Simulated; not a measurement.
Species: Fr V. Configuration: [Hg] 6p2.75 7s0.25 (fractional occupations, a model configuration). Method: scalar-relativistic Kohn-Sham, B86b exchange with PBE correlation, spin-unpolarised, spherical densities, finite nucleus; Fermi nuclear charge, rms radius 5.6951 fm; computed with a radial shooting solver on a logarithmic mesh with Libxc functionals.

Unscreened Slater integrals over Kohn-Sham orbitals (eV). Empty in this configuration: 6d.

\begin{tabular}{lr}
integral & value \\ \hline
F0(7s,7s) & 7.1269 \\
F0(7s,6p) & 8.4188 \\
G1(7s,6p) & 1.0190 \\
F0(7s,6s) & 8.6839 \\
G0(7s,6s) & 0.51459 \\
F0(7s,5d) & 9.2159 \\
G2(7s,5d) & 0.51432 \\
F0(7s,6d) & 7.8100 \\
G2(7s,6d) & 2.7021 \\
F0(6p,6p) & 12.222 \\
F2(6p,6p) & 6.7514 \\
F0(6p,6s) & 13.193 \\
G1(6p,6s) & 8.3969 \\
F0(6p,5d) & 14.772 \\
F2(6p,5d) & 5.0949 \\
G1(6p,5d) & 1.6892 \\
G3(6p,5d) & 1.5690 \\
F0(6p,6d) & 10.155 \\
F2(6p,6d) & 5.0500 \\
G1(6p,6d) & 5.4474 \\
G3(6p,6d) & 3.4893 \\
F0(6s,6s) & 14.588 \\
F0(6s,5d) & 17.088 \\
G2(6s,5d) & 3.2349 \\
F0(6s,6d) & 10.594 \\
G2(6s,6d) & 2.7964 \\
F0(5d,5d) & 23.880 \\
F2(5d,5d) & 12.662 \\
F4(5d,5d) & 8.5764 \\
F0(5d,6d) & 11.351 \\
F2(5d,6d) & 2.8280 \\
F4(5d,6d) & 1.2793 \\
G0(5d,6d) & 0.57802 \\
G2(5d,6d) & 0.76053 \\
G4(5d,6d) & 0.64774 \\
F0(6d,6d) & 9.0179 \\
F2(6d,6d) & 4.9380 \\
F4(6d,6d) & 3.3726 \\
\end{tabular}

Derived for the open shells (J is the average intra-shell exchange parameter used in DFT+U). 6p: J = F2/5 = 1.350 eV.

Run time: the calculation behind this took 0.23 s of wall time on one thread (processor not recorded).
